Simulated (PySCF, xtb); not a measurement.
Ga2(mu-F)2(H)4 (F2Ga2H4), SMILES [F][GaH2].[F][GaH2] (of the two monomers; the molecule is their bridged dimer), neutral, multiplicity 1.

Harmonic wavenumbers (cm⁻¹) from GFN2-xTB in xtb at its own minimum, in rising order: 72, 130, 160, 252, 279, 292, 296, 315, 368, 394, 457, 473, 585, 595, 1770, 1772, 1773, 1786.

Problem. What does B3LYP-D3(BJ)/def2-SVP (PySCF) give at its own minimum? (The exact figures need the calculation; the answer reports its results.)

Solution. 87, 222, 326, 401, 406, 434, 456, 480, 482, 541, 677, 696, 718, 736, 2009, 2014, 2026, 2029. Paired by order, the mean absolute difference is 165 cm⁻¹ and the zero-point energies are 16.8 and 21.1 kcal/mol.
